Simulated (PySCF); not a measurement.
Species: C₆H₈FNS.
Structure used (GFN2-xTB), in Å, numbered top down from 1:
```
atom  x, y, z in Å
C1    -2.516    0.350   -0.651
C2    -1.834   -0.879   -0.047
C3    -0.526   -0.508    0.569
C4     0.636   -0.155   -0.163
C5     1.659    0.156    0.684
C6     3.050    0.582    0.370
F7     3.291    0.503   -0.977
S8     1.106   -0.011    2.315
N9    -0.395   -0.466    1.869
H10   -2.719    1.086    0.123
H11   -1.882    0.808   -1.406
H12   -3.458    0.065   -1.114
H13   -1.663   -1.623   -0.828
H14   -2.471   -1.315    0.723
H15    0.708   -0.141   -1.234
H16    3.785   -0.063    0.866
H17    3.223    1.625    0.664
```

Jobs on this species (17 atoms, 76 electrons) with PySCF (density fitting). Hardware of each: AMD EPYC 7R43, one thread, no GPU, on a shared host. The host was shared with other jobs, so the times are rough. Peak memory is the resident size of the whole Python process, interpreter and libraries included.

**Question.** Rank these jobs by wall time, shortest first.
A. PBE0/MINI, grid level 4; shieldings, ring-centre shieldings, charges and field gradients; 57 basis functions
B. PBE0/ANO-RCC-VDZP; shieldings, ring-centre shieldings; 170 basis functions
C. PBE0/STO-3G, IEF-PCM methanol, energy threshold 1e-08 Eh; shieldings, ring-centre shieldings, charges and field gradients; 57 basis functions

**Answer.** C (8.9 s), A (18 s), B (55 s).

All jobs:

| level and settings | work | basis functions | SCF cycles | wall time | peak memory |
| --- | --- | --- | --- | --- | --- |
| PBE0/STO-3G, fitting basis def2-qzvpp-jkfit, energy threshold 1e-08 Eh | spin–spin couplings from 9 perturbed nuclei, spin–dipole term for 1 of them | 57 | 10 | 8.5 s | 0.66 GiB |
| PBE0/STO-3G, IEF-PCM methanol, energy threshold 1e-08 Eh | shieldings, ring-centre shieldings, charges and field gradients | 57 | 9 | 8.9 s | 0.66 GiB |
| PBE0/MINI, grid level 4 | shieldings, ring-centre shieldings, charges and field gradients | 57 | 14 | 18 s | 0.52 GiB |
| HCTH407/6-31G, grid level 1 | spin–spin couplings from 9 perturbed nuclei, spin–dipole term for 1 of them | 101 | 12 | 21 s | 0.39 GiB |
| PBE0/ANO-RCC-VDZP | shieldings, ring-centre shieldings | 170 | 15 | 55 s | 0.82 GiB |

**Question.** What do all jobs in the table cost together?

**Answer.** About 1.9 min; the longest takes about 49 % of that, and about 6.5 times as long as the shortest.
